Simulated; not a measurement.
**A barrier at the coupled-cluster level**

Start structure (CH$_{7}$NO$_{2}$Si, closed shell), relaxed at PBE0-D4/def2-TZVP:

Si1  (-0.833, 0.761, -0.189)
N2  (0.373, -0.414, -0.499)
C3  (0.692, -1.528, 0.371)
H4  (-2.245, 0.340, -0.273)
O5  (-0.679, 1.919, -1.340)
O6  (-0.663, 1.263, 1.364)
H7  (0.588, -0.593, -1.467)
H8  (0.420, -1.278, 1.399)
H9  (1.764, -1.746, 0.361)
H10  (0.157, -2.448, 0.107)
H11  (0.200, 2.266, -1.500)
H12  (0.226, 1.458, 1.665)
(Å)

The step: CH₇NO₂Si ([CH3][NH][SiH]([OH])[OH]) → SiH₂O₂ ([OH][Si][OH]) + CH₅N ([CH3][NH2]) (still joined by a long Si–N bond); bonds formed: N2–H4; bonds broken: Si1–H4; bonds weakened to dative contacts: Si1–N2. Computed with an electronic-structure code (basis: def2-TZVPP and def2-QZVPP); correlated methods freeze the cores. Extrapolation: Hartree–Fock as exp(−7.88 √X), correlation as X^−2.97. Energies below are by CCSD(T) at an estimated basis limit (MP2 extrapolated from triple and quadruple zeta, plus CCSD(T) − MP2 in triple zeta).

(1) What are the electronic barrier and the energy of the step, from the start structure to the end structure? (An estimate is asked for; the value comes from the calculation.)

No T1 diagnostic of these runs exceeds 0.014. The restricted Hartree–Fock reference is unstable towards an unrestricted one at one or more of these structures.

Results:

(1) By the calculation: Barrier 323.5 kJ/mol; step energy 146.0 kJ/mol (uphill); reverse barrier, their difference, 177.5 kJ/mol. Barrier and step energy count from the start structure, the reverse barrier from the end structure.

The saddle point: One imaginary mode of 1508i cm⁻¹.
```
  pair  start (Å)  saddle (Å)  end (Å)
 N2–H4       2.73        1.40     1.02
Si1–N2       1.71        1.89     2.07
Si1–H4       1.48        1.61     2.57
```

Zero-point energy (harmonic, PBE0-D4): ZPE is 243.4 kJ/mol at the start and 231.3 kJ/mol at the saddle, so the barrier goes from 323.5 to 311.4 kJ/mol.

First-order rate constant out of the start structure at 298 K by transition-state theory, with harmonic vibrational free energies alone and no tunnelling: ΔA‡ = 308.8 kJ/mol, so k = (kB T/h) exp(−ΔA‡/kB T) ≈ 10^-41 s⁻¹ (an order of magnitude at best: rotation, the number of equivalent paths and anharmonicity are left out).

Losses and insertions of silylenes and their heavier kin drive the gas-phase chemistry of silicon and germanium vapour deposition.

Labels in which every atom is bracketed show which atoms are joined, not bond orders.

For scale, one of the runs: CCSD(T)/def2-TZVPP, 264 basis functions, launched by `dft run in.yaml --threads 8 --pin off --events-out ev --progress --plain --max-ram 19148MiB`. The run took 110 s on 8 CPU threads of an Arm Neoverse V1 (shared host), with 6.7 GiB of host memory at its peak.
